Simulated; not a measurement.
A set of 12 reactions (group exchange), with CCSD(T)/CBS values in kJ/mol:

```tsv
reaction	ΔE
`[CH3][Zr]([NH2])([OH])[OH]` + `C=C(N)OC` → `[NH2][Zr]([NH2])([OH])[OH]` + `C=C(C)OC`	-107.5
`CC(C)BS` + CH₄ → `CBC(C)C` + H₂S	99.9
`[SiH3]OCCCl` + `F[CH2][GeH]1[CH2][O]1` → `[SiH3][GeH]1[CH2][O]1` + `FCOCCCl`	67.3
`P[Se][SiH2][SeH]` + `CCCl` → `ClC[SiH2][SeH]` + `C[Se]P`	82.8
`CC[Si]1(F)C=N1` + `CC1CCCCC1` → `CCCC1CCCCC1` + `F[SiH]1C=N1`	52.1
`O[BH][SnH2][F]` + `NC(F)[SiH3]` → `NC(F)([SiH3])BO` + `[F][SnH3]`	15.9
`CO[Si](O)(Cl)Cl` + `CC(C)C(C)Cl` → `CO[Si](Cl)(Cl)Cl` + `CC(C)C(C)O`	41.8
`[F][GeH]([F])[GeH3]` + `N=CS` → `N=[C](S)[GeH3]` + `[F][GeH2][F]`	44.4
`[CH3][Sb]([OH])[GaH2]` + CH₃NH₂ → `[CH3][Sb]([NH2])[OH]` + `[CH3][GaH2]`	-41.7
`F[SiH2]B[SiH3]` + SiH₄ → `[SiH3]B[SiH2][SiH3]` + H–F	111.9
`CB[BH][InH][NH2]` + `CCN` → `N[CH2][InH][NH2]` + `CBBC`	18.6
`CS[Si]O[SiH3]` + `O[SiH]([SiH3])S` → `O[SiH](S)[SiH2][SiH3]` + `CS[Si]O`	82.7
```

Gas-phase electronic energies from the program, PBE0-D4/def2-TZVP geometries. CCSD(T)/CBS is the MP2 limit (def2-TZVPP, def2-QZVPP) plus CCSD(T) − MP2 in def2-TZVPP, frozen cores. This one scheme is used for every species. Functionals use def2-TZVPP. B3LYP here is the variant with VWN-RPA as its local correlation; programs differ in this. Elements past krypton have def2 core potentials. For Ga, Ge, In, Sb, Se, Sn, Zr outer-core shells are correlated without core-valence functions, which leaves a few kJ/mol of doubt a bond. Scalar relativity is left out up to krypton. Each species was taken in one conformer, which may not be the lowest.

Task: Give the mean, mean absolute and largest difference (level minus CCSD(T)/CBS, kJ/mol) for: r2SCAN-D4, PBE0-D4, B3LYP-D4, ωB97X-V, ωB97M-V, r2SCAN, PBE0, B3LYP, HF/def2-TZVPP, SCS-MP2/def2-TZVPP, CCSD(T)/def2-TZVPP, HF/def2-QZVPP, SCS-MP2/def2-QZVPP, HF/CBS(def2). (An estimate is asked.)

Result: the program gave:
```json
{"level": "r2SCAN-D4", "mean": "0.0", "mean absolute": "5.0", "largest": "-12.2"}
{"level": "PBE0-D4", "mean": "-1.4", "mean absolute": "9.1", "largest": "-18.0"}
{"level": "B3LYP-D4", "mean": "1.8", "mean absolute": "4.8", "largest": "14.3"}
{"level": "ωB97X-V", "mean": "-0.6", "mean absolute": "4.4", "largest": "7.7"}
{"level": "ωB97M-V", "mean": "0.4", "mean absolute": "4.4", "largest": "9.0"}
{"level": "r2SCAN", "mean": "0.5", "mean absolute": "5.0", "largest": "-12.1"}
{"level": "PBE0", "mean": "-0.4", "mean absolute": "8.5", "largest": "-17.3"}
{"level": "B3LYP", "mean": "3.5", "mean absolute": "6.5", "largest": "16.7"}
{"level": "HF/def2-TZVPP", "mean": "7.3", "mean absolute": "11.2", "largest": "45.2"}
{"level": "SCS-MP2/def2-TZVPP", "mean": "1.6", "mean absolute": "5.0", "largest": "15.5"}
{"level": "CCSD(T)/def2-TZVPP", "mean": "-0.6", "mean absolute": "2.0", "largest": "-5.3"}
{"level": "HF/def2-QZVPP", "mean": "7.5", "mean absolute": "11.5", "largest": "47.6"}
{"level": "SCS-MP2/def2-QZVPP", "mean": "1.9", "mean absolute": "4.9", "largest": "15.4"}
{"level": "HF/CBS(def2)", "mean": "7.5", "mean absolute": "11.5", "largest": "47.9"}
```

The largest T1 diagnostic in the set is 0.016, for `[NH2][Zr]([NH2])([OH])[OH]` (customary mark 0.02).

CCSD(T)/CBS is a level of theory with its own doubt, and the functionals carry their triple-zeta basis error, so these figures describe this set and don't rank the functionals.

Wall-clock times of runs on species here (2 to 27 atoms): PBE0-D4/def2-TZVPP single point (48 runs), 0.15 to 19 s each on 2 to 4 threads, plus one NVIDIA H100 GPU for 7 of the runs; r2SCAN-D4/def2-TZVPP single point (48 runs), 0.45 to 18 s each on 2 to 4 threads, plus one NVIDIA H100 GPU for 7 of the runs; wB97X-V/def2-TZVPP single point (48 runs), 0.4 to 30 s each on 2 to 4 threads, plus one NVIDIA H100 GPU for 7 of the runs; wB97M-V/def2-TZVPP single point (48 runs), 0.55 to 41 s each on 2 to 4 threads, plus one NVIDIA H100 GPU for 7 of the runs; PBE0-D4/def2-TZVP relaxation (48 runs), 0.6 s to 3.4 min each on 2 to 4 threads, plus one NVIDIA H100 GPU for 9 of the runs; PBE0-D4/def2-TZVP vibrational analysis (34 runs), 1.2 s to 7.7 min each on 2 to 4 threads, plus one NVIDIA H100 GPU for 3 of the runs. They ran on various AMD EPYC, Arm Neoverse and Intel Xeon processors (where recorded). Some hosts and some GPUs were shared with other jobs. The program was a development build.
